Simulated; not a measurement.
System: BNH3, net charge -1, singlet state. 
Structure (B3LYP-D3(BJ)/def2-TZVP minimum search):
```xyz
5

B     -0.9147    -0.1015    -0.0247
N      0.5224    -0.0641     0.0104
H     -1.2697     1.0982     0.0032
H      1.1200     0.7668     0.0496
H      1.0669    -0.9088    -0.0023
```
Charge -1, spin multiplicity 1.

Basis-set convergence of Hartree-Fock and CCSD correlation energies (hartree) with the program. Conventions: valence correlation only, UHF/UKS for unpaired electrons, spin-orbit terms neglected. No relativistic terms.

```
basis        functions      E(HF)  E(corr, CCSD)
-----------  ---------  ---------  -------------
def2-SVPD           64  -80.73761       -0.31417
def2-TZVPPD        125  -80.83023       -0.36037
def2-QZVPPD        225          …              …
```

Fill in the missing entries.


- def2-QZVPPD, E(HF): -80.83498
- def2-QZVPPD, E(corr, CCSD): -0.37726
